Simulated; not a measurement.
Coupled-cluster diagnostics for NiH2(CO)2 (C₂H₂NiO₂).

Geometry of the singlet (PBE0-D4/def2-SVP):

```xyz
7

C    -1.0575    0.6415    1.0731
C     1.6260    0.0798   -0.1743
Ni   -0.1175   -0.1489   -0.1855
O    -1.5958    1.1858    1.9209
O     2.7487    0.2762   -0.0989
H    -0.4161   -1.0979   -1.4470
H    -1.1879   -0.9365   -1.0884
```

Correlated methods freeze 9 core orbitals; core or outer-core shells of Ni are correlated, in sets that lack core-valence functions. In the singlet, H6 and H7 lie 0.87 Å apart (atoms count from 1), so H2 has formed as a molecule.

Question: Estimate the CCSD(T) correlation energy, the shares of MP2 and (T), T1 and the reference's ⟨S²⟩ for: charge 0, singlet, own geometry in def2-SVP; and the rough time on 2 threads of Arm Neoverse V1 on a shared host.

Answer: 
```tsv
state	basis	correlation (eV)	MP2 share (%)	(T) share (%)	T1	⟨S²⟩ (pure)	wall time	remarks
charge 0, singlet, own geometry	def2-SVP	-32.573	107.6	5.2	0.036	0.00 (0.00)	15 s	restricted SCF unstable
```
Customary marks for T1 are 0.02 (closed shells), 0.045 (open shells) and about 0.05 (3d metals). T1 exceeds 0.02 in 1 of 1 rows and 0.045 in 0; the higher it lies, the less the single-reference result can be trusted.
